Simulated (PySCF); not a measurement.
This PySCF input asks for the NMR shieldings of `[BH2][Ge@H]([Cl])[B](Cl)Cl`, B$_{2}$Cl$_{3}$GeH$_{3}$; the geometry comes from GFN2-xTB.

```python
import basis_set_exchange as bse
import numpy as np
from pyscf import gto, dft
from pyscf.prop import nmr

atoms = """
B    -1.778020   -0.061899    0.504525
Ge   -0.033011    0.617589   -0.244678
Cl   -0.173949    0.863848   -2.369479
B     1.619498   -0.598673    0.046639
Cl    2.904617   -0.131856    1.058424
Cl    1.676343   -2.122434   -0.717604
H    -2.531676   -0.643758   -0.167052
H    -2.020885    0.069189    1.635776
H     0.350643    2.013987    0.228270
"""
names = dict.fromkeys(["B", "Ge", "Cl", "H"], "pcSseg-1")
basis = {el: gto.basis.parse(bse.get_basis(n, elements=[el], fmt="nwchem")) for el, n in names.items()}
mol = gto.M(atom=atoms, basis=basis, charge=0, verbose=0)
mf = dft.RKS(mol, xc="PBE0")
mf.grids.level = 2
mf.grids.alignment = dft.numint.BLKSIZE   # the property module wants whole blocks of grid points
mf.conv_tol = 1e-9
mf.kernel()

calc = nmr.RKS(mf)   # GIAO
C = mf.mo_coeff
Co = C[:, mf.mo_occ > 0]
resp = mf.gen_response(singlet=True, hermi=2)
def vind(x):   # induced exchange potential for any number of trial vectors
    d = np.einsum("pi,xij,qj->xpq", C, 2 * x.reshape(-1, C.shape[1], Co.shape[1]), Co, optimize=True)
    return np.einsum("xpq,pi,qj->xij", resp(d - d.transpose(0, 2, 1)), C, Co, optimize=True).ravel()
mo1, _ = nmr.rhf.solve_mo1(calc, with_cphf=vind)
sigma = calc.kernel(mo1)
for i, s in enumerate(sigma):   # ppm
    w = np.linalg.eigvalsh((s + s.T) / 2)
    print("%2d %-2s iso %8.1f  s11 %8.1f  s22 %8.1f  s33 %8.1f" % (i, mol.atom_pure_symbol(i), w.mean(), *w))
```

Q: What are the results?

A: 
```
 0 B  iso    -18.2  s11   -135.4  s22    -56.7  s33    137.5
 1 Ge iso   1413.4  s11   1255.9  s22   1411.0  s33   1573.4
 2 Cl iso   1052.7  s11   1001.3  s22   1039.3  s33   1117.4
 3 B  iso     28.9  s11    -26.3  s22     21.0  s33     92.0
 4 Cl iso    559.6  s11    211.1  s22    598.0  s33    869.7
 5 Cl iso    549.8  s11    174.5  s22    581.6  s33    893.3
 6 H  iso     21.0  s11      7.2  s22     27.2  s33     28.5
 7 H  iso     21.0  s11      7.8  s22     27.0  s33     28.1
 8 H  iso     26.1  s11     18.8  s22     22.6  s33     36.7
```

These numbers come from an equivalent density-fitted implementation of the same equations, which agrees with the script to about 0.01 ppm for H and up to a few tenths of a ppm for heavy atoms, so last digits may differ.

Relativistic effects, spin–orbit coupling among them, are left out; they matter for Ge and for the light atoms bonded to it.

Size and cost of the density-fitted run: 162 basis functions, 24 s wall time on 1 thread of an Arm Neoverse V1, shared host; peak memory 0.7 GiB.
